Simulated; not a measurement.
C₂H₇GaOSi, SMILES `O/[C]([GaH2])=C/[SiH3]`. The species carries charge 0 and has multiplicity 1.

```xyz
12

O     0.8235    0.2665   -2.1788
C     0.2907    0.1885   -0.9212
Ga   -0.9962    1.6218   -0.4816
C     0.6930   -0.8301   -0.1429
Si    0.1664   -1.2090    1.5849
H     0.4627    1.0314   -2.6375
H    -1.1573    2.6023   -1.7119
H    -1.7740    1.8245    0.8493
H     1.4187   -1.5119   -0.5944
H    -0.8181   -0.2101    2.0743
H    -0.4499   -2.5627    1.6588
H     1.3405   -1.2111    2.5010
```

Problem. What are the harmonic wavenumbers in cm⁻¹ at PBE0-D4/def2-TZVP (finite differences of forces, unscaled)? (Best estimate.)

Solution. The program gave: 80, 130, 138, 159, 226, 320, 334, 455, 492, 510, 628, 652, 657, 755, 839, 875, 930, 938, 958, 1142, 1206, 1335, 1635, 1927, 2026, 2206, 2212, 2238, 3099, 3830.

Problem. Is this a minimum?

Solution. Yes, all 30 modes are real.

Problem. Give the ideal-gas thermochemistry at 298.15 K and 1 bar (rigid rotor, harmonic oscillator; point group Cs, symmetry number 1).

Solution. Zero-point energy 197.0 kJ/mol; H(298) − E = 221.5 kJ/mol; entropy 378.1 J/(mol·K), of which translation 170.9, rotation 119.4, vibration 87.9; G(298) − E = 108.8 kJ/mol. Modes under 100 cm⁻¹ are hindered rotations or soft bends, so the harmonic entropy is rough.

Problem. And at 400, 500, 600, 800 and 1000 K?

Solution. 
```
T (K)  H − E (kJ/mol)  S (J/mol/K)  G − E (kJ/mol)
  400           236.1        420.1            68.1
  500           252.7        457.0            24.2
  600           270.9        490.2           -23.2
  800           311.5        548.4          -127.2
 1000           355.9        597.9          -242.0
```

Wall times of runs on this molecule (12 atoms): PBE0-D4/def2-TZVP relaxation, 52 s; PBE0-D4/def2-TZVP vibrational analysis, 3 min. They ran on 4 threads of Intel Xeon Platinum 8581C. The hosts were shared with other jobs. The program was a development build.
